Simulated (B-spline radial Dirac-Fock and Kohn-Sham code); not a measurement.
**How the binding energies of Ni⁴⁺ add up**

System: the Ni⁴⁺ ion, configuration [Ar] 3d6, inside a Watson sphere of charge -4 and radius 2.4 Å (a model of the Madelung potential; inside it an electron's potential energy is raised by 24.0 eV); nuclear rms radius 3.7757 fm (A = 58).

Method: Dirac-Fock energy differences between relaxed states, corrected for Breit and QED terms. Computed with a radial atomic solver. Electron correlation is not included. Energies are counted from the vacuum level.

All terms are in eV, carry their sign (relaxation lowers the binding energy) and add up to the binding energy; ⟨r⟩ is the mean radius of the orbital in the initial state.

```csv
subshell,−ε (Koopmans),relaxation,Gaunt,retardation,QED,binding energy,⟨r⟩ (bohr)
K (1s),8447.7,-40.70,-10.52,0.66,-4.63,8392.5,0.054
L1 (2s),1093.3,-17.26,-0.69,0.02,-0.47,1074.9,0.243
L2 (2p1/2),954.2,-19.03,-1.30,0.13,0.06,934.1,0.213
L3 (2p3/2),936.5,-18.77,-0.90,0.14,0.02,917.0,0.216
M1 (3s),174.5,-3.30,-0.08,0.00,-0.07,171.1,0.727
M2 (3p1/2),129.0,-3.16,-0.14,0.02,0.01,125.7,0.752
M3 (3p3/2),126.6,-3.07,-0.09,0.02,0.00,123.4,0.761
"M4,5 (3d)",56.81,-2.73,0.01,0.00,0.00,54.10,0.835
```

For the deepest level, K (1s), the Breit terms make up -0.117 % of the binding energy, QED -0.055 % and orbital relaxation -0.485 %.
